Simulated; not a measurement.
**Molecular dynamics of GaGe16H4**

Input:

```yaml
crystal:
  lattice:
    - [8.004449, 0.0, 0.0]
    - [4.002224, 6.932056, 0.0]
    - [0.0, 0.0, 17.634753]
  atoms:
    - { symbol: H, position: [0.1666667, 0.1666667, 0.0567062] }
    - { symbol: H, position: [0.6666667, 0.1666667, 0.0567062] }
    - { symbol: H, position: [0.1666667, 0.6666667, 0.0567062] }
    - { symbol: H, position: [0.6666667, 0.6666667, 0.0567062] }
    - { symbol: Ge, position: [0.1666667, 0.1666667, 0.1446008] }
    - { symbol: Ge, position: [0.6666667, 0.1666667, 0.1446008] }
    - { symbol: Ge, position: [0.1666667, 0.6666667, 0.1446008] }
    - { symbol: Ge, position: [0.6666667, 0.6666667, 0.1446008] }
    - { symbol: Ge, position: [-0.16665471, 0.33321995, 0.19671127] }
    - { symbol: Ge, position: [0.33328223, 0.3331654, 0.19052371] }
    - { symbol: Ge, position: [-0.16692778, 0.83321727, 0.19030849] }
    - { symbol: Ge, position: [0.33362578, 0.83336823, 0.18997338] }
    - { symbol: Ge, position: [-0.16645415, 0.33361869, 0.3435841] }
    - { symbol: Ge, position: [0.34311551, 0.31245618, 0.32885069] }
    - { symbol: Ge, position: [-0.18627169, 0.84249594, 0.32849668] }
    - { symbol: Ge, position: [0.34294914, 0.84160829, 0.32795031] }
    - { symbol: Ge, position: [0.0084804, -0.01753661, 0.38124636] }
    - { symbol: Ge, position: [0.49969997, -0.00259767, 0.40636618] }
    - { symbol: Ge, position: [0.00891285, 0.50836345, 0.38226435] }
    - { symbol: Ge, position: [0.48282256, 0.50749374, 0.38165818] }
    - { symbol: Ga, position: [0.16703049, 0.66723634, 0.46404041] }
magnetization:
  spin_polarized: true
basis:
  ecutwfc: 420.0
kpoints:
  mp_grid: { grid: [2, 2, 1] }
hamiltonian:
  xc: pbe
  pseudopotentials: { kind: paw, paw: { folder: soft_1 } }
scf:
  occupations: { method: fermi_dirac, width: 0.02 }
  lower_state_search: "off"
md:
  timestep: 0.5
  n_steps: 200
  ensemble: nvt_nose_hoover
  temperature: 500.0
  initial_velocities: maxwell_boltzmann
  seed: 103255
  nose_hoover: { tau: 50.0, chain_length: 3 }
  constraints: [{ sites: [0, 1, 2, 3, 4, 5, 6, 7] }]
```

Launched with:

```bash
$ dft run input.yaml --threads 4 --pin off --max-ram 10240MiB --backend cpu --events-out ev --progress --plain --runs-dir out
```

It starts from a relaxed structure.

Output, in part (step lines):

```
md step     0: t =     0.00 fs  T =   500.0 K  F+E_penalty+E_count = -72561.24254528 eV  E_kin = 0.840190 eV  conserved = -72560.40235529 eV  (15 SCF iters)
md step     1: t =     0.50 fs  T =   499.9 K  F+E_penalty+E_count = -72561.24240146 eV  E_kin = 0.840046 eV  conserved = -72560.40235550 eV  (5 SCF iters)
md step     2: t =     1.00 fs  T =   499.6 K  F+E_penalty+E_count = -72561.24183901 eV  E_kin = 0.839483 eV  conserved = -72560.40235592 eV  (7 SCF iters)
md step     3: t =     1.50 fs  T =   499.0 K  F+E_penalty+E_count = -72561.24086057 eV  E_kin = 0.838505 eV  conserved = -72560.40235608 eV  (7 SCF iters)
md step     4: t =     2.00 fs  T =   498.2 K  F+E_penalty+E_count = -72561.23946943 eV  E_kin = 0.837114 eV  conserved = -72560.40235618 eV  (7 SCF iters)
md step     5: t =     2.50 fs  T =   497.1 K  F+E_penalty+E_count = -72561.23766938 eV  E_kin = 0.835315 eV  conserved = -72560.40235658 eV  (6 SCF iters)
md step     6: t =     3.00 fs  T =   495.8 K  F+E_penalty+E_count = -72561.23546489 eV  E_kin = 0.833112 eV  conserved = -72560.40235732 eV  (6 SCF iters)
md step     7: t =     3.50 fs  T =   494.2 K  F+E_penalty+E_count = -72561.23286071 eV  E_kin = 0.830510 eV  conserved = -72560.40235796 eV  (6 SCF iters)
[... lines left out ...]
md step   200: t =   100.00 fs  T =   391.3 K  F+E_penalty+E_count = -72560.67591182 eV  E_kin = 0.657587 eV  conserved = -72560.40245899 eV  (7 SCF iters)
```

The steps, from the saved trajectory:

```csv
time (fs),T (K),potential energy less start (eV),conserved less start (meV/atom)
0,500,0.000,0.00
3,496,0.007,0.00
6,483,0.028,0.00
9,463,0.063,0.00
12,436,0.108,0.00
15,405,0.162,0.00
18,370,0.222,0.00
21,335,0.285,0.00
24,299,0.349,0.00
27,266,0.411,0.00
30,235,0.468,0.00
33,209,0.519,0.00
36,188,0.562,0.00
39,173,0.596,0.00
42,164,0.621,0.00
45,162,0.636,0.00
48,165,0.643,0.00
51,175,0.642,0.00
54,189,0.634,0.00
57,208,0.621,0.00
60,229,0.606,0.00
63,252,0.589,0.00
66,275,0.573,0.00
69,296,0.559,0.00
72,314,0.548,0.00
75,329,0.542,0.00
78,341,0.540,0.00
81,350,0.542,0.00
84,357,0.546,0.00
87,362,0.552,0.00
90,367,0.558,0.00
93,373,0.563,0.00
96,380,0.566,0.00
99,388,0.567,0.00
```

All steps were run. The conserved energy stayed within 0.005 meV per atom of its start (net change -0.005 meV per atom), so the integration is sound. The mean temperature of the second half is 39 % below the set value. A run of 0.1 ps of so small a system gives no equilibrium averages. Limits of this set-up: thin slab, slab without dipole correction, a typed lattice constant that wasn't relaxed here.

Mean squared displacements from the first frame to the last: H 0.00 Å², Ge 0.03 Å², Ga 0.12 Å².

Last frame:

```xyz
21
Lattice="8.0044 0.0000 0.0000 4.0022 6.9321 0.0000 0.0000 0.0000 17.6348" Properties=species:S:1:pos:R:3
H 2.001 1.155 1.000
H 6.003 1.155 1.000
H 4.002 4.621 1.000
H 8.004 4.621 1.000
Ge 2.001 1.155 2.550
Ge 6.003 1.155 2.550
Ge 4.002 4.621 2.550
Ge 8.004 4.621 2.550
Ge 0.024 2.333 3.511
Ge 4.016 2.230 3.399
Ge 2.033 5.724 3.265
Ge 6.010 5.756 3.313
Ge 0.243 2.315 6.114
Ge 3.967 2.341 5.732
Ge 1.887 5.838 5.653
Ge 6.019 5.868 5.799
Ge -0.102 -0.022 6.960
Ge 4.017 0.069 6.926
Ge 2.110 3.715 7.003
Ge 6.049 3.610 6.580
Ga 4.342 4.689 8.196
```

The run took 20 min on 4 threads of AMD EPYC 7B13 (Zen 3) (shared host), peak memory 3 GiB.
